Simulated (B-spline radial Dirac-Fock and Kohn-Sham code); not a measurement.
Method: Dirac-Fock energy differences between relaxed states, corrected for Breit and QED terms. Computed with a B-spline atomic structure program. Free atoms and ions in their tabulated ground configurations, energies from the vacuum level.

Q: Order these levels by binding energy, lowest first.
A. Rb⁶⁺ 2s
B. Ag²⁺ 2s
C. Pm⁶⁺ 3s
D. Sr⁴⁺ 2s
E. Mo³⁺ 2p1/2
F. Ts 4d3/2

A: C (1752.2 eV), F (1980.4 eV), A (2173.9 eV), D (2282.1 eV), E (2671.1 eV), B (3845.9 eV).
